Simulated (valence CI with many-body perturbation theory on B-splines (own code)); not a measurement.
The numbers below are computed, except where a source is named.
# Cm82+: magnetic and hyperfine properties of the levels

Level of theory: valence CI with perturbative core correlation (CI+MBPT): four valence electrons over a frozen Dirac-Fock core [Ne], radial functions for each j: 11 s, 11 p, 10 d, 8 f, 5 g, 2 h, with the one-electron correlation potential Σ1 (screened to all orders), the two-electron term Σ2, the three-electron term Σ3, Breit, model QED; selected single and double excitations, second order for the rest, scaled by the run's own slope (own B-spline code, finite nucleus).

The last digits are not significant, and no measured levels were compared; by estimate large intervals hold to a few tenths of a per cent, small ones and those within an open d or f shell to about a per cent. Among the levels kept, up to 600 cm⁻¹ of a level comes from second order outside the variational space, and about a tenth of that is noise between levels of different J, which matters for small intervals.

A/g_I is the dipole constant over the nuclear g factor μ/I (μ in nuclear magnetons, uniformly magnetised nucleus), B/Q the quadrupole constant per barn. Both hold the static response of the core; the bare values leave it out. Large factors of s and p1/2 electrons are usually good to 5 to 10 %; those of open d and f shells near neutrality can be off by tens of per cent, and small factors of p3/2, d and f electrons come from cancelling terms and can be off by a factor of two or in sign, in half-filled shells by more. B is blank for J = 1/2, where it vanishes, and for nearly pure S terms. Energies count from the lowest level. Levels with J = 0 are left out.

Levels are named by their leading jj configuration (3d3/2^4 stands for four electrons in 3d with j = 3/2), which in mixed levels can hold well under half, so a name can repeat and another be missing. Letters in brackets count levels of one name in rising energy.

| Level | E (eV) | g | A/g_I (MHz) | A/g_I bare | B/Q (MHz/b) | B/Q bare |
| --- | --- | --- | --- | --- | --- | --- |
| (3s^2 3p1/2 3p3/2) J=1 | 1283.5 | 1.479 | -1450000 | -1420000 | 587000 | 581000 |
| (3s^2 3p1/2 3p3/2) J=2 | 1295.4 | 1.143 | 2530000 | 2500000 | 1130000 | 1120000 |
| (3s 3p1/2^2 3p3/2) J=2 | 1547.6 | 1.477 | 6080000 | 5980000 | 1120000 | 1110000 |
| (3s 3p1/2^2 3p3/2) J=1 | 1579.3 | 1.032 | -4190000 | -4110000 | 500000 | 496000 |
| (3s^2 3p1/2 3d3/2) J=2 | 1589.8 | 0.750 | 2410000 | 2390000 | 250000 | 254000 |
| (3s^2 3p1/2 3d3/2) J=1 | 1661.5 | 0.904 | -2700000 | -2640000 | 246000 | 246000 |
| (3s 3p1/2^2 3d3/2) J=1 | 1860.7 | 0.459 | -5420000 | -5310000 | 105000 | 108000 |
| (3s 3p1/2^2 3d3/2) J=2 | 1871.6 | 1.091 | 5980000 | 5890000 | 207000 | 211000 |
| (3s^2 3p1/2 3d5/2) J=2 | 1888.0 | 1.270 | -1220000 | -1190000 | 178000 | 181000 |
| (3s^2 3p1/2 3d5/2) J=3 | 1891.4 | 1.089 | 1510000 | 1490000 | 198000 | 201000 |
| (3s 3p1/2^2 3d5/2) J=3 | 2152.5 | 1.319 | 3950000 | 3890000 | 192000 | 195000 |
| (3s 3p1/2^2 3d5/2) J=2 | 2172.8 | 1.032 | -3710000 | -3640000 | 157000 | 160000 |
| (3s^2 3p3/2^2) J=2 | 2590.4 | 1.306 | 552000 | 548000 | 40200 | 39700 |
| (3s 3p1/2 3p3/2^2) J=2 [a] | 2814.2 | 1.509 | 3430000 | 3380000 | 110000 | 109000 |
| (3s 3p1/2 3p3/2^2) J=3 | 2842.0 | 1.298 | 5400000 | 5310000 | 54100 | 53700 |
| (3s 3p1/2 3p3/2^2) J=2 [b] | 2870.9 | 1.096 | 871000 | 865000 | -13300 | -12800 |
| (3s 3p1/2 3p3/2^2) J=1 [a] | 2875.1 | 1.236 | 3120000 | 3080000 | -738000 | -731000 |
| (3s 3p1/2 3p3/2^2) J=1 [b] | 2895.4 | 1.313 | 5130000 | 5050000 | 674000 | 667000 |
| (3s^2 3p3/2 3d3/2) J=3 | 2926.5 | 1.059 | 626000 | 625000 | 1320000 | 1310000 |
| (3s^2 3p3/2 3d3/2) J=1 | 2941.5 | 1.123 | 803000 | 799000 | -605000 | -600000 |
| (3s^2 3p3/2 3d3/2) J=2 | 2943.8 | 1.045 | -256000 | -240000 | -63000 | -62400 |
| (3s 3p1/2 3p3/2 3d3/2) J=2 [a] | 3104.8 | 1.091 | 1340000 | 1320000 | -72200 | -71500 |
| (3s 3p1/2 3p3/2 3d3/2) J=1 [a] | 3114.5 | 1.089 | 1940000 | 1920000 | -529000 | -526000 |
| (3s 3p1/2 3p3/2 3d3/2) J=3 [a] | 3122.7 | 1.103 | 3450000 | 3400000 | 477000 | 475000 |
| (3p1/2^2 3p3/2^2) J=2 | 3144.8 | 1.240 | 2820000 | 2780000 | -57400 | -58400 |
| (3s 3p1/2 3p3/2 3d3/2) J=4 | 3147.3 | 1.123 | 4250000 | 4190000 | 1270000 | 1260000 |
| (3s^2 3p3/2 3d5/2) J=4 | 3162.9 | 1.227 | 276000 | 278000 | 1410000 | 1400000 |
| (3s 3p1/2 3p3/2 3d3/2) J=2 [b] | 3164.6 | 0.902 | 2880000 | 2840000 | -414000 | -408000 |
| (3s 3p1/2 3p3/2 3d3/2) J=3 [b] | 3178.0 | 1.153 | 3070000 | 3030000 | 931000 | 924000 |
| (3s^2 3p3/2 3d5/2) J=2 | 3178.1 | 1.201 | 165000 | 170000 | -765000 | -756000 |
| (3s 3p1/2 3p3/2 3d3/2) J=1 [b] | 3184.9 | 1.493 | 8730000 | 8590000 | 409000 | 406000 |
| (3s 3p1/2 3p3/2 3d3/2) J=3 [c] | 3188.6 | 1.006 | 1100000 | 1090000 | 1010000 | 1010000 |
| (3s 3p1/2 3p3/2 3d3/2) J=1 [c] | 3190.3 | 0.903 | 7540000 | 7420000 | 222000 | 222000 |
| (3s 3p1/2 3p3/2 3d3/2) J=2 [c] | 3194.2 | 1.270 | 1810000 | 1790000 | 577000 | 569000 |

Time and hardware: the calculation behind this took 87 s on one thread of Intel Xeon Platinum 8559C (Emerald Rapids). The host was shared with other jobs, which can slow a run.
